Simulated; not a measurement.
Reactions of `[SiH3][N]([SiH3])[Ge][Cl]`.

Calculated with an electronic-structure code (gas phase, PBE0-D4/def2-TZVP geometries, no zero-point term in ΔE). CCSD(T)/CBS is the MP2 limit (def2-TZVPP, def2-QZVPP) plus CCSD(T) − MP2 in def2-TZVPP, frozen cores. This one scheme is used for every species. DFT in def2-TZVPP. For Ge outer-core shells are correlated without core-valence functions, which leaves a few kJ/mol of doubt a bond. Scalar relativity is left out up to krypton. One conformer a species, not always the lowest.

```json
{"reaction": "`[SiH3][N]([SiH3])[Ge][Cl]` + H₂O → `[OH][Ge][N]([SiH3])[SiH3]` + HCl", "PBE0-D4 (eV)": "0.55", "CCSD(T)/CBS(def2) (eV)": "0.53"}
{"reaction": "`[SiH3][N]([SiH3])[Ge][Cl]` + tert-butanol → `CC(C)(C)[O][Ge][Cl]` + `[SiH3]N[SiH3]`", "PBE0-D4 (eV)": "-0.10", "CCSD(T)/CBS(def2) (eV)": "-0.09"}
{"reaction": "`[SiH3][N]([SiH3])[Ge][Cl]` + silanol → `[SiH3][O][Ge][Cl]` + `[SiH3]N[SiH3]`", "PBE0-D4 (eV)": "-0.23", "CCSD(T)/CBS(def2) (eV)": "-0.22"}
{"reaction": "`[SiH3][N]([SiH3])[Ge][Cl]` + H₂ → `[SiH3][N]([SiH3])[GeH]` + HCl", "PBE0-D4 (eV)": "1.26", "CCSD(T)/CBS(def2) (eV)": "1.25"}
{"reaction": "`[SiH3][N]([SiH3])[Ge][Cl]` + dimethylamine → `C[N](C)[Ge][Cl]` + `[SiH3]N[SiH3]`", "PBE0-D4 (eV)": "-0.04", "CCSD(T)/CBS(def2) (eV)": "-0.05"}
{"reaction": "`[SiH3][N]([SiH3])[Ge][Cl]` + CH₃SH → `C[S][Ge][Cl]` + `[SiH3]N[SiH3]`", "PBE0-D4 (eV)": "-0.27", "CCSD(T)/CBS(def2) (eV)": "-0.16"}
{"reaction": "`[SiH3][N]([SiH3])[Ge][Cl]` + H–F → `[F][Ge][N]([SiH3])[SiH3]` + HCl", "PBE0-D4 (eV)": "0.14", "CCSD(T)/CBS(def2) (eV)": "0.11"}
{"reaction": "`[SiH3][N]([SiH3])[Ge][Cl]` + `N[CH2][GeH2][NH2]` → `[NH2][Ge][N]([SiH3])[SiH3]` + `[NH2][GeH2][CH2]Cl`", "PBE0-D4 (eV)": "0.53", "CCSD(T)/CBS(def2) (eV)": "0.47"}
{"reaction": "`[SiH3][N]([SiH3])[Ge][Cl]` + H–F → `[F][Ge][Cl]` + `[SiH3]N[SiH3]`", "PBE0-D4 (eV)": "-0.32", "CCSD(T)/CBS(def2) (eV)": "-0.24"}
{"reaction": "`[SiH3][N]([SiH3])[Ge][Cl]` + NH₃ → `[NH2][Ge][N]([SiH3])[SiH3]` + HCl", "PBE0-D4 (eV)": "0.77", "CCSD(T)/CBS(def2) (eV)": "0.72"}
```

Largest T1 diagnostic: 0.014, for `C[N](C)[Ge][Cl]`.

Wall-clock times of runs on species here (2 to 16 atoms): CCSD(T)/def2-QZVPP single point (7 runs), 0.15 to 17 s each on 2 to 4 threads, plus one NVIDIA H100 GPU for one of the runs; PBE0-D4/def2-TZVP vibrational analysis (19 runs), 0.15 s to 8.3 min each on 2 to 8 threads, plus one NVIDIA H100 GPU for one of the runs. They ran on various AMD EPYC, Arm Neoverse and Intel Xeon processors (where recorded). Some hosts and some GPUs were shared with other jobs. The program was a development build.
